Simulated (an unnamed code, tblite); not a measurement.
Removing and adding an electron: C12H8BrI (relaxed from a model of dibenziodolium bromide, whose bonding it doesn't keep). The state is a singlet with charge 0. Geometry: PBE-D4/def2-SVP. The unnamed code, gas phase; energy differences of separate SCF runs; the oxidised species was run as a doublet alone; the reduced species was run as a doublet alone.

```xyz
22

Br   -0.885   -2.775    0.128
C    -1.943    1.529    2.590
C    -2.395    1.568    1.262
C    -1.630    0.976    0.249
C    -0.406    0.334    0.534
C     0.032    0.317    1.876
C    -0.726    0.904    2.902
I     1.876   -0.606    2.383
C     0.284   -1.659   -0.880
C     1.039   -2.233   -1.914
C     1.903   -1.425   -2.667
C     2.004   -0.053   -2.390
C     1.247    0.507   -1.352
C     0.380   -0.285   -0.570
H    -2.536    1.990    3.395
H    -3.348    2.058    1.015
H    -1.981    0.993   -0.795
H    -0.363    0.879    3.939
H     0.944   -3.307   -2.125
H     2.494   -1.874   -3.479
H     2.680    0.584   -2.981
H     1.330    1.579   -1.119
```

In the def2 sets I takes a core potential; there is no spin–orbit coupling. The xTB rows come from tblite. HOMO above LUMO, or a gap near zero within one spin, warns that the state may not be the lowest or that an electron is smeared out.

```
   level  −HOMO (eV)  vertical IE (eV)  −LUMO (eV)  vertical EA (eV)  HOMO–LUMO gap (eV)  IE − EA (eV)
GFN1-xTB       11.08             13.55        7.47              5.19                3.62          8.36
GFN2-xTB       10.85             13.03        7.03              4.82                3.81          8.21
```

Problem. Estimate the rows for PBE-D4/def2-SVP, PBE0-D4/def2-SVP.

Solution. 
```tsv
level	−HOMO (eV)	vertical IE (eV)	−LUMO (eV)	vertical EA (eV)	HOMO–LUMO gap (eV)	IE − EA (eV)	remarks
PBE-D4/def2-SVP	5.70	–	1.64	-0.36	4.05	–	HOMO above zero (-1 doublet), gap within one spin near zero (-1 doublet)
PBE0-D4/def2-SVP	6.74	8.34	0.78	-0.56	5.97	8.91	HOMO above zero (-1 doublet)
```

Relaxing the reduced species (PBE-D4/def2-SVP) changes its energy by -0.78 eV at PBE-D4/def2-SVP, so the adiabatic electron affinity to this nearest minimum is 0.42 eV. On the way the bond C6–I8 breaks. At PBE0-D4/def2-SVP it is 0.42 eV. The highest occupied level of the relaxed charge -1 doublet lies above zero (up to 0.56 eV). By energy differences its removal costs 0.42 eV (each at its own geometry, to the charge 0 singlet, at PBE-D4/def2-SVP); self-interaction error and the lack of diffuse functions both raise the level.  Run but left out: PBE-D4/def2-SVP (charge +1 doublet: an occupied level 0.01 eV above an empty one).   A HOMO above zero means that the electron is unbound at that level or that self-interaction error raises the level; the energy of removing that electron tells which. Raw xTB energy differences between charge states are shifted by several eV; the methods need an empirical correction for them. Sets without diffuse functions give affinities that are too small. A negative affinity means that the extra electron isn't bound; its size then hangs on the basis.

Wall time of the runs with 22 atoms in the input: PBE-D4/def2-SVP single point in the unnamed code (3 runs), 2.1 to 12 s each on 4 threads; PBE0-D4/def2-SVP single point in the unnamed code (3 runs), 4.2 to 20 s each on 4 threads. They ran on AMD EPYC 9R45. The hosts were shared, so the times are rough. The unnamed code was a development build.
